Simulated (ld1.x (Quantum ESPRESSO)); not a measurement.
**Logarithmic derivatives: I, TM**

```json
{
  "Element": "I",
  "Generator": "ld1.x (Quantum ESPRESSO) 7.5",
  "Type": "norm-conserving Troullier–Martins (Kleinman–Bylander form)",
  "Functional": "LDA (PZ)",
  "Relativity": "scalar-relativistic",
  "Frozen core": "[Kr] 4d10",
  "Valence charge": "7",
  "Reference configuration": "5s2 5p5",
  "Partial waves": "5s (bound): rc 1.85 bohr; 5p (bound): rc 1.80 bohr; 5d channel at -0.05 Ry: rc 1.70 bohr",
  "Local potential": "the d channel",
  "Core correction": "none"
}
```

The phase is arctan(r·u′/u) with u = r·R(r), unwrapped; energies in Ry, scanned from -3 to 5 Ry. A pole is an energy at which the radial function vanishes at the test radius. The pseudo phase is shifted by a multiple of π to meet the all-electron one at the reference energy, and phase errors are pseudo minus all-electron; the curves can meet again beyond the range given. Levels narrower than the energy grid can be missing from the lists of poles.

```json
{"channel": "s", "radius (bohr)": "2.01", "reference energy (Ry)": "-1.30", "poles, all-electron": "1.83", "poles, pseudo": "0.30, 2.61", "unbroken range about the reference energy with phases within 0.05 rad": "below 0.0", "phase error 1 Ry above the reference energy (rad)": "-0.022"}
{"channel": "p", "radius (bohr)": "2.01", "reference energy (Ry)": "-0.53", "poles, all-electron": "3.78", "poles, pseudo": "3.65", "unbroken range about the reference energy with phases within 0.05 rad": "the whole range", "phase error 1 Ry above the reference energy (rad)": "-0.004"}
{"channel": "d", "radius (bohr)": "2.01", "reference energy (Ry)": "-0.05", "poles, all-electron": "none", "poles, pseudo": "0.58", "unbroken range about the reference energy with phases within 0.05 rad": "-2.1 to 0.3", "phase error 1 Ry above the reference energy (rad)": "-2.876"}
```

Note: ghost states, extra bound levels that the all-electron valence spectrum of the same l lacks: s at -624.3 eV, p at -320.0 eV. A true bound ghost makes a file unfit for plane-wave use.

Phases in the d channel:

| E (Ry) | all-electron | pseudo |
| --- | --- | --- |
| -3.00 | 1.403 | 1.304 |
| -2.52 | 1.352 | 1.288 |
| -2.04 | 1.315 | 1.268 |
| -1.56 | 1.280 | 1.245 |
| -1.08 | 1.239 | 1.216 |
| -0.60 | 1.190 | 1.179 |
| -0.12 | 1.124 | 1.123 |
| 0.36 | 1.028 | 0.960 |
| 0.84 | 0.878 | -2.005 |
| 1.32 | 0.619 | -2.144 |
| 1.80 | 0.166 | -2.281 |
| 2.28 | -0.421 | -2.471 |
| 2.76 | -0.859 | -2.749 |
| 3.24 | -1.107 | -3.125 |
| 3.72 | -1.252 | -3.527 |
| 4.20 | -1.345 | -3.851 |
| 4.68 | -1.409 | -4.074 |

Timing: the run behind this took 2.7 s of wall time on one thread (processor not recorded).
